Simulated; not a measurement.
Reactions of CF2GaNO (`O=C=[N][Ga]([F])[F]`).

Gas-phase electronic energies from the program, PBE0-D4/def2-TZVP geometries. CCSD(T)/CBS adds triple-zeta CCSD(T) − MP2 to the extrapolated MP2 energy (def2 sets, frozen cores). This one scheme is used for every species. DFT in def2-TZVPP. For Ga, Se outer-core shells are correlated without core-valence functions, which leaves a few kJ/mol of doubt a bond. Scalar relativity is left out up to krypton. Each species was taken in one conformer, which may not be the lowest.

| reaction | CCSD(T)/CBS(def2) (kJ/mol) |
| --- | --- |
| `O=C=[N][Ga]([F])[F]` + `[Cl][GaH][Cl]` → `[F][GaH][F]` + `O=C=[N][Ga]([Cl])[Cl]` | -11 |
| `O=C=[N][Ga]([F])[F]` + `C[SeH]` → `C[Se][Ga]([F])[F]` + `N=C=O` | -39 |
| `O=C=[N][Ga]([F])[F]` + CH₃OH → `C[O][Ga]([F])[F]` + `N=C=O` | 22 |
| `O=C=[N][Ga]([F])[F]` + H₂S → `[F][Ga]([F])[SH]` + `N=C=O` | ? |
| `O=C=[N][Ga]([F])[F]` + H₂O → `[OH][Ga]([F])[F]` + `N=C=O` | 20 |

Problem. Fill in the missing values. (An estimate is asked.)

Solution. The calculation gave: `O=C=[N][Ga]([F])[F]` + H₂S → `[F][Ga]([F])[SH]` + `N=C=O`: -21.6 kJ/mol.

Largest T1 diagnostic: 0.018, for `N=C=O`.

Wall-clock times of runs on species here (3 to 8 atoms): PBE0-D4/def2-TZVPP single point (13 runs), 0.2 to 7 s each; PBE0-D4/def2-TZVP vibrational analysis (13 runs), 0.8 s to 5.2 min each. They ran on 2 to 4 threads of Arm Neoverse V1 or Arm Neoverse V2 (where recorded). Some hosts were shared, so the times are rough. The program was a development build.
